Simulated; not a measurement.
Results of a calculation; reference values are marked as such.
Ionisation of Cm, [Rn] 5f7 6d1 7s2, to Cm+, [Rn] 5f7 7s2, under several functionals. Dirac Kohn-Sham, spin-unpolarised, spherical densities, point nucleus; open shells are shared between the two j in proportion to 2j + 1; a radial shooting solver on a logarithmic mesh with Libxc functionals. The NIST Atomic Spectra Database gives 5.992 eV (measured). Rank these functionals by the error of their Delta-SCF ionisation energy: PBE; PBEsol; BP86; AM05; LDA (Slater exchange, Perdew-Zunger correlation); revPBE; PW91; HCTH/407; XLYP.

Answer. From best to worst: LDA (Slater exchange, Perdew-Zunger correlation) 5.441 eV (-0.551); BP86 5.372 eV (-0.620); HCTH/407 5.285 eV (-0.708); PW91 5.275 eV (-0.718); PBEsol 5.260 eV (-0.732); PBE 5.217 eV (-0.776); AM05 5.204 eV (-0.788); revPBE 5.153 eV (-0.839); XLYP 5.111 eV (-0.881). Spin polarisation and multiplet splitting are left out, so open shells lie too high by an amount that depends on their filling. Sharing an open shell by 2j + 1 raises it above the true ground level by a part of the spin-orbit splitting, which enters the differences from NIST.

Beside tabulated values, note that spin-unpolarised runs miss the spin-polarisation part of the exchange energy of open shells.

Cost: 18 timed runs behind this took 0.23 to 0.25 s of wall time each (median 0.24 s), on one thread (processor not recorded).
